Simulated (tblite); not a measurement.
Compound: C3H9O2PSi2.
Numbering: `[CH3:1][C:2](=[O:3])[C:4](=[O:5])[SiH2:6][SiH2:7][PH2:8]` (hydrogens: H9, H10, H11 on C1; H12, H13 on Si6; H14, H15 on Si7; H16, H17 on P8)

Structure optimised with GFN2-xTB, isolated species.

(1) List the bond lengths, angles and torsions at this level.

Results:

(1) 
```
                 bond  length (Å)
                C1–C2       1.494
                C2=O3       1.214
                C2–C4       1.506
                C4=O5       1.210
               C4–Si6       1.924
              Si6–Si7       2.339
               Si7–P8       2.243
C1–H9, C1–H10, C1–H11       1.089
     Si6–H12, Si6–H13       1.466
              Si7–H14       1.462
              Si7–H15       1.477
       P8–H16, P8–H17       1.384
```

Bonds in one row agree within 0.01 Å and their mean is given. A selection of angles:
```
     angle  degrees
  C1–C2–O3    125.1
  C1–C2–C4    116.3
  O3–C2–C4    118.5
  C2–C4–O5    123.6
 C2–C4–Si6    109.8
 O5–C4–Si6    126.1
C4–Si6–Si7    103.4
Si6–Si7–P8    116.2
```

Torsions: C1–C2–C4–O5 47° (synclinal); C2–C4–Si6–Si7 -59° (synclinal); C4–Si6–Si7–P8 -33° (synclinal). The mirror-image conformer, all signs reversed, is as good.

Of the pairs four or more bonds apart, O3···Si7 is among the closest relative to their van der Waals radii: 2.91 Å, 80 % of the sum of Bondi's values. Si7 (SiH2 silicon) is distorted tetrahedral (angles from 104.5° to 116.2°). Si6 (SiH2 silicon) is distorted tetrahedral (angles from 103.4° to 120.5°). P8 (three-coordinate phosphorus) is pyramidal (angles 97.1°, 95.2° and 92.3°, sum 284.6°, 0.83 Å off the plane of its three neighbours).

Point group: C1 (no symmetry element, even within 0.4 Å). GFN2-xTB frequencies show an imaginary mode (45i cm⁻¹), so the point is no minimum at that level. Torsions: C1–C2–C4–O5 47°, C2–C4–Si6–Si7 -59°, C4–Si6–Si7–P8 -33°, Si6–Si7–P8–H -61° and 32°.

These are computed values.

Wall times with 17 atoms in the input: GFN2-xTB harmonic vibrations run, 0.83 s; GFN2-xTB geometry optimisation, 2.5 s. They ran on one thread of Arm Neoverse V1. Each time covers all that its run computed. The hosts were shared with other jobs, which can slow a run.
